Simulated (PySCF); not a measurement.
Cards and structures have been mixed up. Pair them.

Structures:
1. `[H][Au]<-[P](F)(F)F`
2. `[H][Al]([H])[Br]`
3. `C[S][GeH2][SH]`
4. `CS(=O)(=O)/C=C/C=C`
5. `[BH3-][PH3+]`
6. `O=C=N[SiH]1CC=CC1`

Card P (geometry PBE0-D3(BJ)/def2-SVP):
- Rotational constants A, B, C: 56.352, 10.671, 10.671 GHz
- Static isotropic polarisability (CAM-B3LYP/def2-SVPD): 47.6 au
- HOMO energy (CAM-B3LYP/def2-SVPD): -9.97 eV
- Dipole moment (CAM-B3LYP/def2-SVPD): 4.19 D
- Strongest line among the 6 lowest singlet transitions (TDDFT CAM-B3LYP/def2-SVPD): S1/S2 at 7.85 eV (158 nm, f = 0.015 summed over these states)
- Lowest singlet excitation (TDDFT CAM-B3LYP/def2-SVPD): 7.85 eV (158 nm, f = 0.015 summed over 2 states within 0.01 eV)
- Point group: C3v

Card Q (geometry PBE0-D3(BJ)/def2-SVP):
- Rotational constants A, B, C: 4.621, 0.935, 0.935 GHz
- Static isotropic polarisability (CAM-B3LYP/def2-SVPD): 58.4 au
- HOMO energy (CAM-B3LYP/def2-SVPD): -9.15 eV
- Lowest triplet excitation (Tamm–Dancoff) (TDA CAM-B3LYP/def2-SVPD): 4.54 eV
- Dipole moment (CAM-B3LYP/def2-SVPD): 1.96 D
- Vertical ionisation energy (ΔSCF CAM-B3LYP/def2-SVPD): 10.13 eV

Card R (geometry PBE0-D3(BJ)/def2-SVP):
- Rotational constants A, B, C: 3.672, 0.946, 0.912 GHz
- Static isotropic polarisability (CAM-B3LYP/def2-SVPD): 89.8 au
- Dipole moment (CAM-B3LYP/def2-SVPD): 2.84 D
- HOMO energy (CAM-B3LYP/def2-SVPD): -8.67 eV
- Lowest triplet excitation (Tamm–Dancoff) (TDA CAM-B3LYP/def2-SVPD): 4.28 eV

Card S (geometry PBE0-D3(BJ)/def2-SVP):
* Rotational constants A, B, C: 3.967, 1.796, 1.386 GHz
* Static isotropic polarisability (CAM-B3LYP/def2-SVPD): 87.7 au
* Isotropic shieldings of nuclei other than C and H, by class (GIAO PBE0/pcSseg-1): 641 (1 S), 723 (1 S), 1346 (1 Ge) ppm
* Dipole moment (CAM-B3LYP/def2-SVPD): 0.58 D
* Lowest triplet excitation (Tamm–Dancoff) (TDA CAM-B3LYP/def2-SVPD): 4.83 eV
* Vertical ionisation energy (ΔSCF CAM-B3LYP/def2-SVPD): 9.06 eV

Card T (geometry PBE0-D3(BJ)/def2-SVP):
* Rotational constants A, B, C: 128.278, 4.416, 4.269 GHz
* Static isotropic polarisability (CAM-B3LYP/def2-SVPD): 50.2 au
* HOMO energy (CAM-B3LYP/def2-SVPD): -9.59 eV
* Core binding energies (ΔSCF SCAN, pcX-2 on the ionised atom, pcseg-1 elsewhere, spin-free X2C): Al1s 1568.2 eV
* Strongest line among the 15 lowest singlet transitions (TDDFT CAM-B3LYP/def2-SVPD): S11 at 8.53 eV (145 nm, f = 0.376)
* Isotropic shieldings of nuclei other than C and H, by class (GIAO B3LYP/pcSseg-1 (pcSseg-2 on Al)): 306 (1 Al), 2455 (1 Br) ppm
* Dipole moment (CAM-B3LYP/def2-SVPD): 1.30 D

Card U (geometry PBE0-D3(BJ)/def2-SVP):
* Rotational constants A, B, C: 4.147, 0.839, 0.827 GHz
* Static isotropic polarisability (CAM-B3LYP/def2-SVPD): 96.2 au
* Point group: C1
* Lowest triplet excitation (Tamm–Dancoff) (TDA CAM-B3LYP/def2-SVPD): 3.10 eV
* Lowest singlet excitation (TDDFT CAM-B3LYP/def2-SVPD): 5.59 eV (222 nm, f = 0.773)

Species are written as SMILES; each is one conformer at its optimised geometry, gas phase (atoms past krypton carry core potentials, spin–orbit coupling is left out). Electronic properties by PySCF. NMR classes are plain means over equivalent atoms (diastereotopic ones count apart unless rotation or inversion swaps them), as if these changed places fast.

Problem. Which card belongs to which structure?

Solution. P = 5, Q = 1, R = 6, S = 3, T = 2, U = 4. What ties each card to its structure:
- 1 (card Q), AuF3HP, monoisotopic mass 285.9 u, 5 heavy atoms: a nearly prolate symmetric top with C = 0.935 GHz; polarisability 58.4 au for 122 electrons; dipole 1.96 D.
- 2 (card T), AlBrH2, monoisotopic mass 107.9 u, 2 heavy atoms: core lines of Al; an asymmetric top with C = 4.269 GHz; polarisability 50.2 au for 50 electrons; dipole 1.30 D.
- 3 (card S), CH6GeS2, monoisotopic mass 155.9 u, 4 heavy atoms: an asymmetric top with C = 1.386 GHz; polarisability 87.7 au for 76 electrons; dipole 0.58 D.
- 4 (card U), C5H8O2S, monoisotopic mass 132.0 u, 8 heavy atoms: an asymmetric top with C = 0.827 GHz, the lowest such constant on the cards; polarisability 96.2 au for 70 electrons, the largest shown.
- 5 (card P), BH6P, monoisotopic mass 48.0 u, 2 heavy atoms: point group C3v; a prolate symmetric top with C = 10.671 GHz, the highest such constant on the cards; polarisability 47.6 au for 26 electrons, the smallest shown; dipole 4.19 D.
- 6 (card R), C5H7NOSi, monoisotopic mass 125.0 u, 8 heavy atoms: an asymmetric top with C = 0.912 GHz; polarisability 89.8 au for 66 electrons; dipole 2.84 D.

Timing: 15 timed runs behind this (inputs of 4 to 16 atoms) took 2 s to 4.5 min of wall time each (median 19 s), on one thread of Intel Xeon Platinum 8488C (where recorded). For example: B3LYP/pcSseg-1 Al:pcSseg-2 NMR shielding (4 atoms), 2.2 s; PBE0/pcSseg-1 NMR shielding (10 atoms), 12 s; PBE0-D3(BJ)/def2-SVP geometry optimisation (6 runs, 4 to 16 atoms), 3.7 s to 1.9 min each; TDDFT CAM-B3LYP/def2-SVPD (6 runs, 4 to 16 atoms), 2.8 s to 4.5 min each. Each time covers all that its run computed. Some hosts were shared, so the times are rough.
